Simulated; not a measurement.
Polarisabilities and homonuclear dispersion coefficients (atomic units). Code: a radial shooting solver on a logarithmic mesh with Libxc functionals. Model: scalar-relativistic Kohn-Sham, LB94 model potential, spin-polarised, spherical densities, finite nucleus; open shells are filled with parallel spins first (spin-orbit coupling, left out, can overturn this in heavy ions); Fermi nuclear charge, rms radius of each element as measured or else 0.836 A^(1/3) + 0.57 fm. Response by self-consistent Sternheimer equations with the Hartree and adiabatic LDA kernel, the relativistic mass of each level held fixed and spin-orbit coupling left out. For heavy and open-shell atoms this level of theory can miss by tens of per cent. "Uncoupled" leaves out the induced potential. Quadrupole and octupole values are given only where no p, d or f shell is open.

species      configuration  alpha1 (bohr^3)  alpha1, uncoupled  alpha2 (bohr^5)  alpha3 (bohr^7)     C6     C8  recommended alpha1
In       [Kr] 4d10 5s2 5p1            50.82              76.74                -                -  467.2      -            65 +/- 4
Cl3+          [Ne] 3s2 3p2            4.319              7.201                -                -  11.68      -                   -
He                    [He]            1.390              1.524            2.562            11.08  1.468  14.69   1.38375 +/- 2e-05
Pa+           [Rn] 5f2 7s2            71.34              134.9                -                -  902.2      -                   -
Sc3+                  [Ar]            2.204              3.496            3.732            13.28  5.894  58.66                   -
Ru            [Kr] 4d7 5s1            44.43              75.66                -                -  383.1      -           72 +/- 10
Kr                    [Kr]            16.93              26.31            96.73             1212  130.0   3970      16.78 +/- 0.02

Recommended values: Schwerdtfeger and Nagle, table of static dipole polarisabilities (2023 update), measured or computed.

Timing: 7 timed runs behind this took 0.13 to 5 s of wall time each (median 1.2 s), on one thread (processor not recorded).
